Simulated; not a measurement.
Species: Si29H35(OCH3)1 nanodot, groups spread as far apart as possible, charge 0, multiplicity 1, gas phase. Level: PBE0-D3(BJ)/def2-SVP // PBE-D3(BJ)/def2-SVP.  1 Ha = 27.2114 eV.

```json
[
 {"state (all at the geometry of the parent)": "parent, N electrons", "total energy (Ha)": "-8525.77612"},
 {"state (all at the geometry of the parent)": "N − 1 electrons", "total energy (Ha)": "-8525.48609"},
 {"state (all at the geometry of the parent)": "N + 1 electrons", "total energy (Ha)": "-8525.81216"}
]
```

Problem. Work out the vertical ionisation energy, the vertical electron affinity, and from them the chemical potential μ = −(IE + EA)/2, the hardness η = IE − EA and the electrophilicity μ²/(2η).

Solution. IE = E(N − 1) − E(N) = 0.29003 Ha = 7.89 eV. EA = E(N) − E(N + 1) = 0.03604 Ha = 0.98 eV. Both are measured against an electron at rest far away. Fundamental gap IE − EA = 6.91 eV. The basis has no diffuse functions, which puts the anion too high, so the affinity is too small and the gap too large. μ = −(7.89 + 0.98)/2 ≈ -4.4 eV. η = 6.91 eV. μ²/(2η) ≈ 1.4 eV.
